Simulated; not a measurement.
Two isomers of CH6FNO2Si: A = `NC(O)(F)[SiH2]O`, B = `OC(O)(F)N[SiH3]`.

Gas-phase electronic energies from the program, PBE0-D4/def2-TZVP geometries. CCSD(T)/CBS is the MP2 limit (def2-TZVPP, def2-QZVPP) plus CCSD(T) − MP2 in def2-TZVPP, frozen cores. Functionals use def2-TZVPP. B3LYP here is the variant with VWN-RPA as its local correlation; programs differ in this. One conformer a species, not always the lowest.

A:

Z-matrix (Å, degrees):
```
C
O 1 1.392
F 1 1.400 2 107.2
N 1 1.416 2 111.6 3 116.3
Si 1 1.914 2 111.7 3 -116.9
H 2 0.966 1 108.6 3 74.1
H 4 1.016 1 109.8 2 -57.6
H 4 1.012 1 110.2 2 61.7
O 5 1.653 1 106.2 2 38.6
H 5 1.483 1 110.7 2 159.7
H 5 1.483 1 108.8 2 -77.2
H 9 0.958 5 117.3 1 97.1
```

B:

Z-matrix (Å, degrees):
```
C
O 1 1.377
F 1 1.379 2 108.2
O 1 1.381 2 113.5 3 -113.3
N 1 1.402 2 106.7 3 121.1
H 2 0.963 1 107.7 3 49.7
H 4 0.963 1 106.5 2 -68.9
Si 5 1.741 1 123.3 2 -28.2
H 5 1.007 1 112.2 2 177.5
H 8 1.482 5 111.3 1 74.1
H 8 1.486 5 104.0 1 -168.1
H 8 1.485 5 113.2 1 -49.3
```

Which is lower in electronic energy at CCSD(T)/CBS, and by how much? (An estimate is asked.)

Computed: A, by 8.7 kcal/mol.

Give E(B) − E(A) in kcal/mol with MP2/def2-TZVPP, ωB97M-V, HF/def2-TZVPP, B3LYP, r2SCAN-D4, B2PLYP, CCSD(T)/def2-TZVPP. (Estimate.)

The program gave: MP2/def2-TZVPP 7.7, ωB97M-V 7.4, HF/def2-TZVPP 3.8, B3LYP 8.9, r2SCAN-D4 7.7, B2PLYP 8.5, CCSD(T)/def2-TZVPP 7.0. None reverses the order clearly.

Largest T1 diagnostic: 0.012.

In def2-TZVPP, CCSD(T) changes the Hartree–Fock value by +3.2 kcal/mol (the triples alone add +0.3 kcal/mol) and MP2 changes it by +3.9 kcal/mol. From PBE to PBE0 (25 % exact exchange), in def2-TZVPP and without D4, E(B) − E(A) moves by −2.0 kcal/mol.

Wall-clock times of runs on species here (12 atoms): PBE0-D4/def2-TZVPP single point (2 runs), 3.8 to 8 s each; r2SCAN-D4/def2-TZVPP single point (2 runs), 6 to 9.5 s each; wB97M-V/def2-TZVPP single point (2 runs), 13 to 23 s each; MP2/def2-QZVPP single point (2 runs), 31 to 59 s each; PBE0-D4/def2-TZVP relaxation (2 runs), 46 s to 1.8 min each; CCSD(T)/def2-TZVPP single point (2 runs), 6.2 to 7.6 min each. They ran on 4 threads of Arm Neoverse V1 or Intel Xeon at 2.5 GHz. The hosts were shared, so the times are rough. The program was a development build.
